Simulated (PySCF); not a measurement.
One of the candidates below gave these computed data.

All candidates are C7H8N2.

* 1H NMR: chemical shifts (computed TMS as zero) by class: 7.59 (1 H), 6.37 (1 H), 4.97 (2 H), 2.44 (3 H), 1.83 (1 H) ppm [GIAO PBE0/pcSseg-1]
* Triplet: lowest triplet excitation (Tamm–Dancoff): 4.67 eV [TDA B3LYP/def2-SVPD]
* 13C NMR: chemical shifts (computed TMS as zero) by class: 151.0 (1 C), 133.5 (1 C), 113.2 (1 C), 84.7 (1 C), 80.6 (1 C), 43.2 (1 C), 15.9 (1 C) ppm [GIAO PBE0/pcSseg-1]
* NMR, other nuclei: isotropic shieldings of nuclei other than C and H, by class: -76 (1 N), 43 (1 N) ppm [GIAO PBE0/pcSseg-1]
* Dipole: 1.67 D [B3LYP/def2-SVPD]
* Rotational structure: rotational constants A, B, C: 4.694, 0.948, 0.882 GHz [GFN2-xTB]

The electronic properties come from PySCF, for the isolated species, density fitting. Levels stand in brackets. Geometry: GFN2-xTB, one conformer, isolated molecule. Each NMR value is the plain mean over a class of atoms that symmetry, rotation or inversion makes alike.

Question: Which candidate is it?
A. `[H]/N=C\C=C/[C@H](C#N)C=C`
B. `C#CCn1ccc(C)n1`
C. `C/N=C/c1cccnc1`
D. `[H]/N=C/C(C#N)(C=C)C=C`

Answer: B. It is `C#CCn1ccc(C)n1`. Numbering: `[CH:1]#[C:2][CH2:3][n:4]1[cH:5][cH:6][c:7]([CH3:8])[n:9]1`. Its formula, C7H8N2, gives 5 degrees of unsaturation: 1 ring and 4 π bonds in the structure found (Kekulé form). 7 carbons fall into 7 classes; from least to most shielded: substituted aromatic carbon [C7] (151.0 ppm), aromatic CH next to a ring nitrogen [C5] (133.5 ppm), aromatic CH carbon [C6] (113.2 ppm), alkyne carbon [C2] (84.7 ppm), terminal alkyne carbon [C1] (80.6 ppm), chain sp3 carbon bound to nitrogen [C3] (43.2 ppm), benzylic-type carbon [C8] (15.9 ppm). Hydrogen classes from least to most shielded: 1 H on an aromatic CH next to a ring nitrogen, C5 (7.59 ppm), 1 H on an aromatic CH carbon, C6 (6.37 ppm), 2 H on an sp3 carbon bound to nitrogen, C3 (4.97 ppm), 3 H on a benzylic-type carbon, C8 (2.44 ppm), 1 H on a terminal alkyne carbon, C1 (1.83 ppm). The other shieldings belong to: -76 ppm, pyridine-type nitrogen [N9]; 43 ppm, pyrrole-type nitrogen [N4]. The optimised geometry has point group C1 and is an asymmetric top.

The others, at the same levels:
- `[H]/N=C\C=C/[C@H](C#N)C=C` fails: its computed 13C shifts are 166.3 (1 C), 141.4 (1 C), 141.2 (1 C), 137.0 (1 C), 126.1 (1 C), 122.7 (1 C), 36.9 (1 C) ppm, 1H shifts are 11.22 (1 H), 8.55 (1 H), 6.08 (1 H), 5.96 (1 H), 5.79 (1 H), 5.66 (1 H), 5.59 (1 H), 4.39 (1 H) ppm and rotational constant A is 2.424 GHz (against 4.694 GHz).
- `[H]/N=C/C(C#N)(C=C)C=C` fails: it has 5 carbon classes against 7; its computed 13C shifts are 171.9 (1 C), 144.0 (2 C), 129.4 (2 C), 123.0 (1 C), 51.3 (1 C) ppm, 1H shifts are 11.19 (1 H), 7.91 (1 H), 6.60 (2 H), 6.12 (2 H), 5.97 (2 H) ppm and rotational constant A is 1.743 GHz (against 4.694 GHz).
- `C/N=C/c1cccnc1` fails: its computed 13C shifts are 162.6 (1 C), 157.8 (1 C), 157.6 (1 C), 140.7 (1 C), 136.5 (1 C), 128.7 (1 C), 52.0 (1 C) ppm, 1H shifts are 8.96 (1 H), 8.95 (1 H), 8.90 (1 H), 8.39 (1 H), 7.52 (1 H), 3.97 (3 H) ppm and rotational constant A is 5.297 GHz (against 4.694 GHz).

Each candidate is one conformer, not necessarily the lowest. Dipoles, sizes and rotational constants follow the conformer. The torsions of the flexible species, by atom-mapped SMILES:
- `[CH:1]#[C:2][CH2:3][n:4]1[cH:5][cH:6][c:7]([CH3:8])[n:9]1`: C2–C3–N4–C5 58°
- `[H]/[N:9]=[CH:8]\[CH:7]=[CH:6]/[C@@H:3]([CH:2]=[CH2:1])[C:4]#[N:5]`: C1–C2–C3–C4 122°, C2–C3–C6–C7 104°, C6–C7–C8–N9 -178°
- `[H]/[N:9]=[CH:8]/[C:3]([CH:2]=[CH2:1])([C:4]#[N:5])[CH:6]=[CH2:7]`: C1–C2–C3–C4 -17°, C2–C3–C6–C7 47°, C2–C3–C8–N9 116°
- `[CH3:1]/[N:2]=[CH:3]/[c:4]1[cH:5][cH:6][cH:7][n:8][cH:9]1`: N2–C3–C4–C5 1°

Wall time of the runs with 17 atoms in the input: PBE0/pcSseg-1 NMR shielding (4 runs), 18 to 78 s each; TDDFT B3LYP/def2-SVPD, 42 s; TDDFT PBE0/def2-SVPD (2 runs), 45 to 51 s each. They ran on one thread of Arm Neoverse V2 (where recorded). The times give a sense of scale, and aren't a controlled comparison. Some hosts were shared with other jobs.
